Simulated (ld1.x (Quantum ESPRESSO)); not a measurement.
**Building the TM potential for radium (PBEsol, fully relativistic).**

Input for ld1.x (Quantum ESPRESSO) 7.5:

```
&input
   title='Ra', zed=88., rel=2, dft='PBESOL', iswitch=3,
   config='[Rn] 6d0 7s2 7p0', rel_dist='average',
   nld=5, rlderiv=4.55, eminld=-2.0, emaxld=5.0, deld=0.02
 /
 &inputp
   pseudotype=2, tm=.true., lloc=-2, rcloc=4.20,
   nlcc=.true., new_core_ps=.true.,
   file_pseudopw='Ra.UPF', file_wfcaegen='ae.wfc', file_wfcncgen='nc.wfc', file_beta='beta', file_chi='chi'
 /
3
7S  1  0   2.00   0.00  4.00  4.00  0.0
7P  2  1   0.00   0.00  4.20  4.20  0.0
6D  3  2   0.00   0.00  4.20  4.20  0.0
 &test
   configts(1)='6d0 7s2 7p0'
 /
```

Command:

```bash
ld1.x < Ra.in > Ra.out
```

Resulting log (shortened: banner, matrices, multipoles, cross overlaps and the repeated all-electron block are left out):

```
Program LD1 v.7.5
 classical turning point too close to mesh           7           0          -1
 classical turning point too close to mesh           7           1           1
 classical turning point too close to mesh           7           1          -2
     --------------------------- All-electron run ----------------------------

     Ra
     dirac relativistic calculation

     atomic number is 88.00
     dft =PBESOL   lsd =0 sic =0 latt =0  beta=0.20 tr2=1.0E-14
     Exchange-correlation= PBESOL
                           (   1   4  10   8   0   0   0)
     mesh =1287 r(mesh) =  99.25211 a.u. xmin = -7.00 dx = 0.01250
     1 Ry =  13.60569312 eV, c = 137.03599908

     n l j   nl                  e(Ry)          e(Ha)          e(eV)
     Spin orbit split results
     1 0 0.5 1S 1( 2.00)     -7643.0574     -3821.5287   -103989.0934
     2 0 0.5 2S 1( 2.00)     -1403.1354      -701.5677    -19090.6302
     2 1 0.5 2P 1( 2.00)     -1350.8205      -675.4102    -18378.8486
     2 1 1.5 2P 1( 4.00)     -1124.8070      -562.4035    -15303.7788
     3 0 0.5 3S 1( 2.00)      -347.9505      -173.9753     -4734.1082
     3 1 0.5 3P 1( 2.00)      -324.2605      -162.1303     -4411.7892
     3 1 1.5 3P 1( 4.00)      -272.8149      -136.4074     -3711.8352
     4 0 0.5 4S 1( 2.00)       -85.3113       -42.6556     -1160.7192
     4 1 0.5 4P 1( 2.00)       -74.8050       -37.4025     -1017.7735
     4 1 1.5 4P 1( 4.00)       -61.7009       -30.8505      -839.4836
     3 2 1.5 3D 1( 4.00)      -234.7738      -117.3869     -3194.2598
     3 2 2.5 3D 1( 6.00)      -224.1081      -112.0541     -3049.1465
     5 0 0.5 5S 1( 2.00)       -17.7346        -8.8673      -241.2919
     5 1 0.5 5P 1( 2.00)       -13.8291        -6.9146      -188.1551
     5 1 1.5 5P 1( 4.00)       -10.9479        -5.4739      -148.9535
     4 2 1.5 4D 1( 4.00)       -44.8148       -22.4074      -609.7366
     4 2 2.5 4D 1( 6.00)       -42.3818       -21.1909      -576.6344
     6 0 0.5 6S 1( 2.00)        -2.5576        -1.2788       -34.7980
     5 2 1.5 5D 1( 4.00)        -5.2971        -2.6486       -72.0712
     5 2 2.5 5D 1( 6.00)        -4.8887        -2.4444       -66.5145
     4 3 2.5 4F 1( 6.00)       -20.2709       -10.1355      -275.8003
     4 3 3.5 4F 1( 8.00)       -19.6660        -9.8330      -267.5699
     6 1 0.5 6P 1( 2.00)        -1.5261        -0.7631       -20.7638
     6 1 1.5 6P 1( 4.00)        -1.1106        -0.5553       -15.1102
     6 2 1.5 6D 1( 0.00)        -0.1079        -0.0540        -1.4687
     6 2 2.5 6D 1( 0.00)        -0.0906        -0.0453        -1.2324
     7 0 0.5 7S 1( 2.00)        -0.2430        -0.1215        -3.3061
     7 1 0.5 7P 1( 0.00)        -0.0945        -0.0473        -1.2860
     7 1 1.5 7P 1( 0.00)        -0.0657        -0.0329        -0.8946
     Averaged results
     1 0     1S 1( 2.00)     -7643.0574     -3821.5287   -103989.0934
     2 0     2S 1( 2.00)     -1403.1354      -701.5677    -19090.6302
     2 1     2P 1( 6.00)     -1200.1448      -600.0724    -16328.8021
     3 0     3S 1( 2.00)      -347.9505      -173.9753     -4734.1082
     3 1     3P 1( 6.00)      -289.9634      -144.9817     -3945.1532
     4 0     4S 1( 2.00)       -85.3113       -42.6556     -1160.7192
     4 1     4P 1( 6.00)       -66.0689       -33.0345      -898.9136
     3 2     3D 1(10.00)      -228.3744      -114.1872     -3107.1918
     5 0     5S 1( 2.00)       -17.7346        -8.8673      -241.2919
     5 1     5P 1( 6.00)       -11.9083        -5.9542      -162.0207
     4 2     4D 1(10.00)       -43.3550       -21.6775      -589.8753
     6 0     6S 1( 2.00)        -2.5576        -1.2788       -34.7980
     5 2     5D 1(10.00)        -5.0521        -2.5260       -68.7372
     4 3     4F 1(14.00)       -19.9253        -9.9626      -271.0972
     6 1     6P 1( 6.00)        -1.2491        -0.6245       -16.9947
     6 2     6D 1( 0.00)        -0.0975        -0.0488        -1.3269
     7 0     7S 1( 2.00)        -0.2430        -0.1215        -3.3061
     7 1     7P 1( 0.00)        -0.0753        -0.0377        -1.0251

     final scf error:  8.6E-15 reached in  32 iterations

     Etot =  -50087.843320 Ry,  -25043.921660 Ha, -681479.825408 eV

     Ekin =   60080.171663 Ry,   30040.085832 Ha,  817432.378427 eV
     Encl = -128198.938237 Ry,  -64099.469119 Ha,-1744235.412351 eV
     Eh   =   18901.518790 Ry,    9450.759395 Ha,  257168.264220 eV
     Exc  =    -870.595537 Ry,    -435.297768 Ha,  -11845.055704 eV

     normalization and overlap integrals

     s(1S/1S) =  1.000000  <r> =   0.0146  <r2> =    0.0003  r(max) =   0.0087
     s(2S/2S) =  1.000000  <r> =   0.0604  <r2> =    0.0044  r(max) =   0.0516
     s(2P/2P) =  1.000000  <r> =   0.0492  <r2> =    0.0031  r(max) =   0.0382
     s(2P/2P) =  1.000000  <r> =   0.0589  <r2> =    0.0042  r(max) =   0.0461
     s(3S/3S) =  1.000000  <r> =   0.1572  <r2> =    0.0284  r(max) =   0.1455
     s(3P/3P) =  1.000000  <r> =   0.1480  <r2> =    0.0257  r(max) =   0.1350
     s(3P/3P) =  1.000000  <r> =   0.1656  <r2> =    0.0319  r(max) =   0.1530
     s(4S/4S) =  1.000000  <r> =   0.3437  <r2> =    0.1335  r(max) =   0.3280
     s(4P/4P) =  1.000000  <r> =   0.3430  <r2> =    0.1340  r(max) =   0.3239
     s(4P/4P) =  1.000000  <r> =   0.3787  <r2> =    0.1630  r(max) =   0.3580
     s(3D/3D) =  1.000000  <r> =   0.1432  <r2> =    0.0241  r(max) =   0.1177
     s(3D/3D) =  1.000000  <r> =   0.1484  <r2> =    0.0257  r(max) =   0.1222
     s(5S/5S) =  1.000000  <r> =   0.7321  <r2> =    0.5995  r(max) =   0.6857
     s(5P/5P) =  1.000000  <r> =   0.7680  <r2> =    0.6628  r(max) =   0.7119
     s(5P/5P) =  1.000000  <r> =   0.8496  <r2> =    0.8109  r(max) =   0.7868
     s(4D/4D) =  1.000000  <r> =   0.3780  <r2> =    0.1648  r(max) =   0.3448
     s(4D/4D) =  1.000000  <r> =   0.3890  <r2> =    0.1743  r(max) =   0.3535
     s(6S/6S) =  1.000000  <r> =   1.6767  <r2> =    3.1463  r(max) =   1.5260
     s(5D/5D) =  1.000000  <r> =   0.9795  <r2> =    1.0933  r(max) =   0.8695
     s(5D/5D) =  1.000000  <r> =   1.0106  <r2> =    1.1643  r(max) =   0.8915
     s(4F/4F) =  1.000000  <r> =   0.3851  <r2> =    0.1749  r(max) =   0.3043
     s(4F/4F) =  1.000000  <r> =   0.3907  <r2> =    0.1800  r(max) =   0.3120
     s(6P/6P) =  1.000000  <r> =   1.9153  <r2> =    4.1385  r(max) =   1.6865
     s(6P/6P) =  1.000000  <r> =   2.1770  <r2> =    5.3611  r(max) =   1.8873
     s(6D/6D) =  1.000000  <r> =   4.1200  <r2> =   20.5661  r(max) =   2.9232
     s(6D/6D) =  1.000000  <r> =   4.3898  <r2> =   23.3869  r(max) =   3.1117
     s(7S/7S) =  1.000000  <r> =   4.7172  <r2> =   25.1111  r(max) =   4.0966
     s(7P/7P) =  1.000000  <r> =   6.2185  <r2> =   44.1360  r(max) =   5.2602
     s(7P/7P) =  1.000000  <r> =   7.0835  <r2> =   57.4006  r(max) =   5.8865

     ------------------------ End of All-electron run ------------------------

     --------------------- Generating NC pseudopotential ---------------------

      Generating local potential from pseudized AE potential:
      Matching radius rcloc =   4.2000
      Enforcing V''(0)=0 (lloc=-2)

      Local pseudo, rcloc= 4.148 Estimated cut-off energy=     1.85 Ry

      Computing core charge for nlcc:

       r > 3.23 : true rho core
      Core charge pseudized with two Bessel functions
      Integrated core pseudo-charge :   8.33

     Fully relativistic calculation: |psi|^2

     Wfc 7S LC norm =  0.99997421 SC norm =  0.00002477 missing  0.00000102

     Wfc 7P LC norm =  0.99998599 SC norm =  0.00001391 missing  0.00000011

     Wfc 7P LC norm =  0.99998890 SC norm =  0.00000964 missing  0.00000146

     Wfc 6D LC norm =  0.99996456 SC norm =  0.00003542 missing  0.00000002

     Wfc 6D LC norm =  0.99996913 SC norm =  0.00002895 missing  0.00000192

      Wfc   7S  rcut= 4.046  Using Troullier-Martins method

      Wfc   7P  rcut= 4.148  Using Troullier-Martins method

      Wfc   7P  rcut= 4.148  Using Troullier-Martins method

      Wfc   6D  rcut= 4.148  Using Troullier-Martins method

      Wfc   6D  rcut= 4.148  Using Troullier-Martins method

     ------------------- End of pseudopotential generation -------------------

 classical turning point too close to mesh           7           0          -1
 classical turning point too close to mesh           7           1           1
 classical turning point too close to mesh           7           1          -2
     Computing logarithmic derivative in   4.55594
     Computing logarithmic derivative in   4.55594
     Computing the partial wave expansion
     R is outside the sphere for l=    0 j= 0.50
     R is outside the sphere for l=    1 j= 0.50
     R is outside the sphere for l=    1 j= 1.50
     R is outside the sphere for l=    2 j= 1.50
     R is outside the sphere for l=    2 j= 2.50

     ---------------------- Testing the pseudopotential ----------------------

     Ra
     dirac relativistic calculation

     atomic number is 88.00   valence charge is  2.00
     dft =PBESOL   lsd =0 sic =0 latt =0  beta=0.20 tr2=1.0E-14
     mesh =1287 r(mesh) =  99.25211 xmin = -7.00 dx = 0.01250

     n l  j  nl             e AE (Ry)       e PS (Ry)    De AE-PS (Ry)
     3 2 1.5 6D   1( 0.00)       -0.10795       -0.10795       -0.00000
     3 2 2.5 6D   1( 0.00)       -0.09058       -0.09058        0.00000
     1 0 0.5 7S   1( 2.00)       -0.24300       -0.24300        0.00000
     2 1 0.5 7P   1( 0.00)       -0.09452       -0.09452       -0.00000
     2 1 1.5 7P   1( 0.00)       -0.06575       -0.06575       -0.00000

     eps = 4.3E-15  iter =  4

     Etot =  -50087.843320 Ry,  -25043.921660 Ha, -681479.825408 eV
     Etotps =    -7.571133 Ry,      -3.785567 Ha,    -103.010517 eV

     Ekin =       0.263150 Ry,       0.131575 Ha,       3.580341 eV
     Encl =      -1.757906 Ry,      -0.878953 Ha,     -23.917524 eV
     Ehrt =       0.762315 Ry,       0.381157 Ha,      10.371820 eV
     Ecxc =      -7.034693 Ry,      -3.517347 Ha,     -95.711878 eV
     (Ecc =      -6.419462 Ry,      -3.209731 Ha,     -87.341223 eV)
     Epseu=       0.196001 Ry,       0.098000 Ha,       2.666725 eV

     ---------------------- End of pseudopotential test ----------------------
```

Generation and configuration tests took about 2.5 s on one core of a shared server CPU.

Transferability test of the new file with ld1.x, input:

```
&input
   title='Ra', zed=88., rel=2, dft='PBESOL', iswitch=2,
   config='[Rn] 6d0 7s2 7p0', rel_dist='average'
 /
 &test
   file_pseudo='Ra.UPF', nconf=8,
   configts(1)='6d0 7s2 7p0',
   configts(2)='6d0 7s1 7p0',
   configts(3)='6d0 7s1.5 7p0',
   configts(4)='6d0 7s1 7p1',
   configts(5)='6d0 7s0 7p1',
   configts(6)='6d0 7s0 7p2',
   configts(7)='6d1 7s1 7p0',
   configts(8)='6d1 7s0 7p0'
 /
```

```bash
ld1.x < Ra.test.in > Ra.test.out
```

Pseudopotential blocks of its output, shortened (energy terms left out):

```
     ---------------------- Testing the pseudopotential ----------------------

     n l  j  nl             e AE (Ry)       e PS (Ry)    De AE-PS (Ry)
     3 2 1.5 6D   1( 0.00)       -0.10795       -0.10795       -0.00000
     3 2 2.5 6D   1( 0.00)       -0.09058       -0.09058        0.00000
     1 0 0.5 7S   1( 2.00)       -0.24300       -0.24300        0.00000
     2 1 0.5 7P   1( 0.00)       -0.09452       -0.09452       -0.00000
     2 1 1.5 7P   1( 0.00)       -0.06575       -0.06575       -0.00000

     eps = 3.4E-15  iter =  4

     Etot =  -50087.843320 Ry,  -25043.921660 Ha, -681479.825406 eV
     Etotps =    -7.571134 Ry,      -3.785567 Ha,    -103.010519 eV

     ---------------------- End of pseudopotential test ----------------------

          ---------------------- Testing the pseudopotential ----------------------

     n l  j  nl             e AE (Ry)       e PS (Ry)    De AE-PS (Ry)
     3 2 1.5 6D   1( 0.00)       -0.46470       -0.46849        0.00380
     3 2 2.5 6D   1( 0.00)       -0.43985       -0.44345        0.00360
     1 0 0.5 7S   1( 1.00)       -0.56629       -0.56931        0.00302
     2 1 0.5 7P   1( 0.00)       -0.37544       -0.37766        0.00222
     2 1 1.5 7P   1( 0.00)       -0.32692       -0.33122        0.00430

     eps = 1.6E-15  iter =  7

     Etot =  -50087.441432 Ry,  -25043.720716 Ha, -681474.357445 eV
     Etotps =    -7.168275 Ry,      -3.584138 Ha,     -97.529352 eV
     dEtot_ae =       0.401888 Ry
     dEtot_ps =       0.402858 Ry,   Delta E=      -0.000971 Ry

     ---------------------- End of pseudopotential test ----------------------

          ---------------------- Testing the pseudopotential ----------------------

     n l  j  nl             e AE (Ry)       e PS (Ry)    De AE-PS (Ry)
     3 2 1.5 6D   1( 0.00)       -0.27898       -0.27998        0.00101
     3 2 2.5 6D   1( 0.00)       -0.25782       -0.25874        0.00092
     1 0 0.5 7S   1( 1.50)       -0.40054       -0.40123        0.00069
     2 1 0.5 7P   1( 0.00)       -0.23048       -0.23073        0.00025
     2 1 1.5 7P   1( 0.00)       -0.19151       -0.19197        0.00046

     eps = 3.0E-15  iter =  7

     Etot =  -50087.682867 Ry,  -25043.841434 Ha, -681477.642336 eV
     Etotps =    -7.410545 Ry,      -3.705272 Ha,    -100.825600 eV
     dEtot_ae =       0.160453 Ry
     dEtot_ps =       0.160589 Ry,   Delta E=      -0.000136 Ry

     ---------------------- End of pseudopotential test ----------------------

          ---------------------- Testing the pseudopotential ----------------------

     n l  j  nl             e AE (Ry)       e PS (Ry)    De AE-PS (Ry)
     3 2 1.5 6D   1( 0.00)       -0.17310       -0.17464        0.00154
     3 2 2.5 6D   1( 0.00)       -0.15288       -0.15421        0.00134
     1 0 0.5 7S   1( 1.00)       -0.29536       -0.29609        0.00073
     2 1 0.5 7P   1( 0.33)       -0.14089       -0.14043       -0.00046
     2 1 1.5 7P   1( 0.67)       -0.11010       -0.10952       -0.00058

     eps = 1.6E-15  iter =  9

     Etot =  -50087.672011 Ry,  -25043.836005 Ha, -681477.494625 eV
     Etotps =    -7.399153 Ry,      -3.699576 Ha,    -100.670602 eV
     dEtot_ae =       0.171309 Ry
     dEtot_ps =       0.171981 Ry,   Delta E=      -0.000672 Ry

     ---------------------- End of pseudopotential test ----------------------

          ---------------------- Testing the pseudopotential ----------------------

     n l  j  nl             e AE (Ry)       e PS (Ry)    De AE-PS (Ry)
     3 2 1.5 6D   1( 0.00)       -0.52617       -0.52368       -0.00250
     3 2 2.5 6D   1( 0.00)       -0.49931       -0.49691       -0.00240
     1 0 0.5 7S   1( 0.00)       -0.61427       -0.61295       -0.00132
     2 1 0.5 7P   1( 0.33)       -0.42614       -0.42330       -0.00284
     2 1 1.5 7P   1( 0.67)       -0.37999       -0.38003        0.00004

     eps = 9.1E-15  iter = 19

     Etot =  -50087.220526 Ry,  -25043.610263 Ha, -681471.351863 eV
     Etotps =    -6.947631 Ry,      -3.473815 Ha,     -94.527334 eV
     dEtot_ae =       0.622794 Ry
     dEtot_ps =       0.623503 Ry,   Delta E=      -0.000709 Ry

     ---------------------- End of pseudopotential test ----------------------

          ---------------------- Testing the pseudopotential ----------------------

     n l  j  nl             e AE (Ry)       e PS (Ry)    De AE-PS (Ry)
     3 2 1.5 6D   1( 0.00)       -0.22943       -0.23018        0.00074
     3 2 2.5 6D   1( 0.00)       -0.20628       -0.20687        0.00059
     1 0 0.5 7S   1( 0.00)       -0.33725       -0.33738        0.00013
     2 1 0.5 7P   1( 0.67)       -0.17608       -0.17448       -0.00160
     2 1 1.5 7P   1( 1.33)       -0.14301       -0.14172       -0.00129

     eps = 3.7E-15  iter =  9

     Etot =  -50087.493031 Ry,  -25043.746515 Ha, -681475.059473 eV
     Etotps =    -7.218648 Ry,      -3.609324 Ha,     -98.214704 eV
     dEtot_ae =       0.350290 Ry
     dEtot_ps =       0.352486 Ry,   Delta E=      -0.002196 Ry

     ---------------------- End of pseudopotential test ----------------------

          ---------------------- Testing the pseudopotential ----------------------

     n l  j  nl             e AE (Ry)       e PS (Ry)    De AE-PS (Ry)
     3 2 1.5 6D   1( 0.40)       -0.09319       -0.09169       -0.00150
     3 2 2.5 6D   1( 0.60)       -0.07733       -0.07629       -0.00104
     1 0 0.5 7S   1( 1.00)       -0.23097       -0.23171        0.00074
     2 1 0.5 7P   1( 0.00)       -0.08972       -0.09104        0.00132
     2 1 1.5 7P   1( 0.00)       -0.06430       -0.06543        0.00113

     eps = 7.9E-15  iter =  8

     Etot =  -50087.696762 Ry,  -25043.848381 Ha, -681477.831386 eV
     Etotps =    -7.423497 Ry,      -3.711748 Ha,    -101.001822 eV
     dEtot_ae =       0.146558 Ry
     dEtot_ps =       0.147637 Ry,   Delta E=      -0.001079 Ry

     ---------------------- End of pseudopotential test ----------------------

          ---------------------- Testing the pseudopotential ----------------------

     n l  j  nl             e AE (Ry)       e PS (Ry)    De AE-PS (Ry)
     3 2 1.5 6D   1( 0.40)       -0.41729       -0.41669       -0.00060
     3 2 2.5 6D   1( 0.60)       -0.39398       -0.39379       -0.00019
     1 0 0.5 7S   1( 0.00)       -0.52556       -0.52841        0.00285
     2 1 0.5 7P   1( 0.00)       -0.34239       -0.34554        0.00315
     2 1 1.5 7P   1( 0.00)       -0.29859       -0.30169        0.00311

     eps = 9.7E-15  iter =  6

     Etot =  -50087.322012 Ry,  -25043.661006 Ha, -681472.732644 eV
     Etotps =    -7.047487 Ry,      -3.523744 Ha,     -95.885947 eV
     dEtot_ae =       0.521308 Ry
     dEtot_ps =       0.523646 Ry,   Delta E=      -0.002338 Ry

     ---------------------- End of pseudopotential test ----------------------
```
